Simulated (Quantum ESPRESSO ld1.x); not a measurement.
Problem. These are the eigenvalues of the occupied orbitals of an atom or ion with whole-number occupations (hartree). All-electron calculation, scalar-relativistic Kohn-Sham, LDA (Slater exchange, Perdew-Wang correlation), spin-polarised, spherical densities, point nucleus. Program: ld1.x of Quantum ESPRESSO 7.5.

1s down: -3933.96
1s up: -3933.96
2s up: -726.417
2s down: -726.417
2p up: -609.985
2p down: -609.985
3s up: -181.255
3s down: -181.255
3p up: -148.668
3p down: -148.668
3d up: -118.980
3d down: -118.980
4s up: -45.1271
4s down: -45.1270
4p up: -34.4719
4p down: -34.4719
4d up: -23.2785
4d down: -23.2785
4f up: -11.2270
4f down: -11.2270
5s up: -9.82340
5s down: -9.82332
5p up: -6.59787
5p down: -6.59778
5d up: -3.10922
5d down: -3.10913
6s up: -1.66044
6s down: -1.66006
6p up: -0.89854
6p down: -0.89799
7s up: -0.25073
7s down: -0.24969
7d up: -0.02885

Which element is it, and in what charge state? The configuration may be excited. Open shells, if any, are filled with parallel spins first.

Solution. Z = 89, actinium, charge 0: Ac in [Rn] 7s2 7d1. The list shows which subshells hold electrons but not how many an open one holds; the 1s level, -3934 hartree, gives Z - s = 88.7 by -(Z - s)^2/2, which with screening and relativity narrows Z to a few neighbours, and the depths of the outer levels then fix element, charge and occupations together.

Timing: the calculation behind this took 0.97 s (wall time) on one thread of Intel Xeon at 2.6 GHz. The host was shared, so the time is rough.
